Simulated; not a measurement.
Reactions of C₂H₄BN, SMILES `BN=C=C`.

Isolated molecules relaxed with PBE0-D4/def2-TZVP; ΔE leaves out vibrations. CCSD(T)/CBS is the MP2 limit (def2-TZVPP, def2-QZVPP) plus CCSD(T) − MP2 in def2-TZVPP, frozen cores. This one scheme is used for every species. For Ge outer-core shells are correlated without core-valence functions, which leaves a few kJ/mol of doubt a bond. Scalar relativity is left out up to krypton. One conformer a species, not always the lowest.

Q: Order these by ΔE at CCSD(T)/CBS, lowest first. (Estimate.)
A. `BN=C=C` + `OB[SiH3]` → `BOB[SiH3]` + `C=C=N`
B. `BN=C=C` + `C[O][AlH][NH2]` → `B[NH][AlH][O]C` + `C=C=N`
C. `BN=C=C` + `CC(N)F` → `BNC(C)F` + `C=C=N`
D. `BN=C=C` + `O[CH2][GeH3]` → `BO[CH2][GeH3]` + `C=C=N`

A: D (-0.29 eV), C (-0.17 eV), B (-0.02 eV), A (+0.16 eV).

Largest T1 diagnostic: 0.017, for `BN=C=C`.

Wall times of runs on species here: PBE0-D4/def2-TZVP vibrational analysis (7 runs), 15 s to 2.6 min each. They ran on 2 to 4 threads of various AMD EPYC and Arm Neoverse processors. Shared hosts; development build.
